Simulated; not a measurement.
Reactions of `SC[SiH2]I`.

Program: an electronic-structure code. Geometries: PBE0-D4/def2-TZVP. ΔE: electronic, gas phase. CCSD(T)/CBS adds triple-zeta CCSD(T) − MP2 to the extrapolated MP2 energy (def2 sets, frozen cores). This one scheme is used for every species. Double bonds are as drawn, so ΔE can hold a change between cis and trans. Elements past krypton have def2 core potentials. For Br, I, Sb outer-core shells are correlated without core-valence functions, which leaves a few kJ/mol of doubt a bond. Scalar relativity is left out up to krypton. One conformer a species, not always the lowest. Close contacts that the SMILES don't draw, and that count in the energies: Br···B 2.32 Å in `BCBr`; S···Al 2.56 Å in `[CH3][AlH][O]CS`.

| reaction | HF/CBS(def2) (kJ/mol) |
| --- | --- |
| `SC[SiH2]I` + `N/C=C/CS` → `N/C=C\[SiH2]I` + `SCCS` | -18 |
| `SC[SiH2]I` + H₂O → `O[SiH2]CS` + HI | -22 |
| `SC[SiH2]I` + `BCBr` → `B[SiH2]CS` + `BrCI` | 186 |
| `SC[SiH2]I` + CH₄ → `C[SiH2]CS` + HI | 95 |
| `SC[SiH2]I` + CH₄ → `CC[SiH2]I` + H₂S | -11 |
| `SC[SiH2]I` + NH₃ → `N[SiH2]CS` + HI | 32 |
| `SC[SiH2]I` + `[CH3][AlH][OH]` → `[CH3][AlH][O]CS` + `[SiH3]I` | 65 |
| `SC[SiH2]I` + HCl → `Cl[SiH2]I` + CH₃SH | -110 |
| `SC[SiH2]I` + `[OH][SbH2]` → `SC[SiH2][SbH2]` + `OI` | 215 |

(1) Give the CCSD(T)/CBS values in the same order. (An estimate is asked.)

Largest T1 diagnostic: 0.014, for `[OH][SbH2]`.

Results:

(1) The program gave: -21, 1, 199, 99, 1, 46, 75, -87, 195 kJ/mol.

Wall-clock times of runs on species here (2 to 12 atoms): PBE0-D4/def2-TZVP relaxation (25 runs), 0.6 s to 3.6 min each on 2 to 4 threads, plus one NVIDIA H100 GPU for one of the runs; PBE0-D4/def2-TZVP vibrational analysis (20 runs), 0.8 s to 3.8 min each on 2 to 4 threads. They ran on various AMD EPYC, Arm Neoverse and Intel Xeon processors (where recorded). Some hosts and some GPUs were shared with other jobs. The program was a development build.
